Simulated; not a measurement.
Reaction (redistribution): `BBC[SiH3]` + `N=[CH][AlH2]` → `BBC=N` + `[AlH2][CH2][SiH3]`

Program: an electronic-structure code. Geometries: PBE0-D4/def2-TZVP. ΔE: electronic, gas phase. CCSD(T)/CBS adds triple-zeta CCSD(T) − MP2 to the extrapolated MP2 energy (def2 sets, frozen cores). One conformer a species, not always the lowest.

`BBC[SiH3]`:

Z-matrix (Å, degrees):
```
C
B 1 1.545
Si 1 1.892 2 106.7
H 1 1.094 2 115.5 3 -116.1
H 1 1.094 2 114.0 3 115.3
B 2 1.642 1 128.4 3 90.0
H 2 1.210 1 116.8 3 -85.9
H 3 1.486 1 111.0 2 55.1
H 3 1.486 1 110.5 2 -65.6
H 3 1.487 1 109.1 2 174.9
H 6 1.201 2 122.6 1 -86.9
H 6 1.201 2 121.7 1 96.7
```

`N=[CH][AlH2]`:

Z-matrix (Å, degrees):
```
C
Al 1 1.979
N 1 1.277 2 115.2
H 1 1.104 2 124.3 3 -179.7
H 2 1.590 1 119.4 3 178.1
H 2 1.580 1 118.7 3 -1.8
H 3 1.025 1 112.2 2 -179.7
```

`BBC=N`:

```xyz
9

B     1.317   -0.637   -0.591
B     0.462    0.440    0.292
C    -1.011    0.183    0.746
N    -2.027    0.235   -0.020
H     2.056   -1.425   -0.071
H     1.237   -0.690   -1.786
H     0.940    1.497    0.613
H    -1.217   -0.012    1.808
H    -1.757    0.409   -0.991
```

`[AlH2][CH2][SiH3]`:

Z-matrix (Å, degrees):
```
C
Si 1 1.866
Al 1 1.948 2 113.8
H 1 1.096 2 107.7 3 121.8
H 1 1.096 2 107.7 3 -121.7
H 2 1.489 1 112.7 3 180.0
H 2 1.490 1 110.3 3 59.2
H 2 1.490 1 110.3 3 -59.3
H 3 1.587 1 119.9 2 89.7
H 3 1.587 1 119.9 2 -89.6
```

```csv
species,MP2/CBS(def2) energy (Eh)
`BBC[SiH3]`,-381.40346
`N=[CH][AlH2]`,-337.06824
`BBC=N`,-145.19757
`[AlH2][CH2][SiH3]`,-573.27678
```

(1) Work out ΔE.

Largest T1 diagnostic among the species: 0.015.

## Answers

(1) ΔE = (-145.19757) + (-573.27678) − (-381.40346) − (-337.06824) = -0.00265 Eh = -7.0 kJ/mol. CCSD(T)/CBS gives -6.6 kJ/mol.

From r2SCAN to r2SCAN0 (25 % exact exchange), in def2-TZVPP and without D4, ΔE moves by +3.8 kJ/mol. Leaving LDA and LC-ωPBE aside and taking each functional with its dispersion term where it has one, the values, not all of them listed here, spread over 10.4 kJ/mol, from r2SCAN-D4 to ωB97M-V. At CCSD(T), def2-SVP lies +6.8 kJ/mol from the extrapolated value and def2-TZVPP +0.9 kJ/mol.

Wall times of runs on species here (7 to 12 atoms): LC-wPBE/def2-TZVPP single point (4 runs), 1.4 to 4.2 s each; PBE0-D4/def2-TZVPP single point (4 runs), 1.4 to 4.3 s each; r2SCAN-D4/def2-TZVPP single point (4 runs), 2.6 to 8 s each; wB97M-V/def2-TZVPP single point (4 runs), 5.5 to 18 s each; PBE0-D4/def2-TZVP relaxation (4 runs), 10 to 67 s each; PBE0-D4/def2-TZVP vibrational analysis (4 runs), 42 s to 3.5 min each. They ran on 2 threads of various Arm Neoverse and Intel Xeon processors. The hosts were shared with other jobs. The program was a development build.
